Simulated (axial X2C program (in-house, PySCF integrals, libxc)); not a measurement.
RfH: cheaper levels and CCSD(T), with spin–orbit coupling

Computed with an in-house all-electron X2C program for linear molecules (integrals from PySCF). Two-component (2c) means X2C with spin–orbit coupling and atomic mean-field two-electron Coulomb and Gaunt terms. Basis: Rf dyall-cv3z [15s16p12d9f4g], H dyall-v3z [6s2p1d] (cores contracted in-house); Gaussian nuclei, density fitting, unrestricted open shells. Masses: Rf 267 u (mass number), H 1.008 u.

State: Ω = 3/2 (⟨Sz⟩ = -0.55, ⟨Lz⟩ = 2.05 at HF); fragments Rf + H.

```
level  Re (Å)  ωe (cm⁻¹)  De (eV)
 PBE0   1.877     1611.3     2.78
   HF   1.914     1617.1     2.78
 CCSD   1.917     1582.1     2.96
  LDA   1.861     1611.3     3.04
```

Correlated methods: 5 electrons correlated (number of frozen shells: Rf 6 s, 5 p, 3 d, 2 f; H none), 277 virtual spin orbitals or spinors in MP2, 84 natural virtuals in coupled cluster.

CCSD(T), same Hamiltonian and basis:

Re = 1.917 Å, ωe = 1579.1 cm⁻¹, De = 2.93 eV; T1 = 0.062 (Lee–Taylor normalisation).

(1) Give the differences from CCSD(T) in the columns below.

Occupations by symmetry block were frozen at the best pattern of an incomplete PBE0 search. De is counted from the lowest determinant-based energies of the atoms at the same level, without counterpoise correction. Density functionals use the spin component along the axis (collinear). CCSD and (T) use frozen natural virtuals with an MP2 correction for the truncation; (T) itself is uncorrected, so its De runs slightly low. PBE0 can misorder states that lie within some tenths of an eV, so this need not be the ground state of the molecule. The nearest other 2c determinant of the search, Ω = 1/2, lies 0.22 eV up at the distance of the search. The functionals have no current-density term, which raises determinants with orbital currents, atoms included. The determinant is spin-polarised beyond a pure state at some levels (its spin-free form has ⟨S²⟩ too high), which makes Re and μ there less reliable. The T1 diagnostic is large, a sign of multireference character. With the outer-core shells frozen, correlated bond lengths of heavy atoms tend to come out a few hundredths of an ångström too long.

Results:

(1) 

```csv
level,ΔRe (Å),Δωe (cm⁻¹),ΔDe (eV)
PBE0,-0.040,32,-0.15
HF,-0.003,38,-0.15
CCSD,0.000,3,0.03
LDA,-0.056,32,0.11
```

Cost: 4 timed runs behind this (inputs of 2 atoms) took 3.3 to 15 s of wall time each, on one thread of AMD EPYC 9B45 (Zen 5). The hosts were shared, so the times are rough.
